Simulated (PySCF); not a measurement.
Spinor energies of Db(97+) (dubnium, charge +97)

Start: [He] 2s2 2p4; 2p1/2 filled at m_j = -1/2, +1/2; 2p3/2 filled at m_j = +1/2, +3/2. Calculated with PySCF 2.14 in an uncontracted even-tempered set (16 s from 110 bohr⁻², ratio 2.4; 14 p from 140 bohr⁻², ratio 2.4; 5 d from 460 bohr⁻², ratio 2.6; 4 f from 700 bohr⁻², ratio 2.6): generalised Hartree-Fock with the X2C-1e Hamiltonian and a Gaussian nucleus; one run each with spin-orbit coupling (SO) switched off, then screened by Boettger's factors.

| spinor shell | electrons | ε, spin-free (eV) | ε, screened SO (eV) | weight of nominal j (screened SO) | rms radius, screened SO (bohr) |
| --- | --- | --- | --- | --- | --- |
| 1s1/2 | 2 | -174454.7 | -174211.6 | 1.000 | 0.0122 |
| 2s1/2 | 2 | -43486.9 | -43414.7 | 1.000 | 0.0490 |
| 2p1/2 | 2 | -36770.1 | -42730.6 | 1.000 | 0.0403 |
| 2p3/2 | 2 | -36770.1 | -34868.1 | 1.000 | 0.0509 |

```csv
quantity,spin-free,screened SO
E (hartree),-22160.53800,-22466.93359
M_J,2,2
⟨J²⟩,6.000,6.000
⟨L²⟩,2.000,3.414
⟨S²⟩,2.000,1.435
```

Each row is a mean over spinors that exchange with the open shell spreads, by up to 140.56 eV (2s1/2).

Breit and QED terms are absent; they matter most for the inner s and p1/2 levels.

Densities and radii are taken from the X2C orbitals without a picture-change correction, which distorts them close to the nucleus.

Without spin-orbit coupling the j labels of p, d and f shells carry no meaning; the spin-free column gives the mean over the occupied spinors of each nl shell.

Of two timed runs behind this, the shorter needed 10 s of wall time and the longer 16 s, on one thread of Arm Neoverse N1. The hosts were shared with other jobs. Work shared with other runs, such as the integrals, isn't counted.
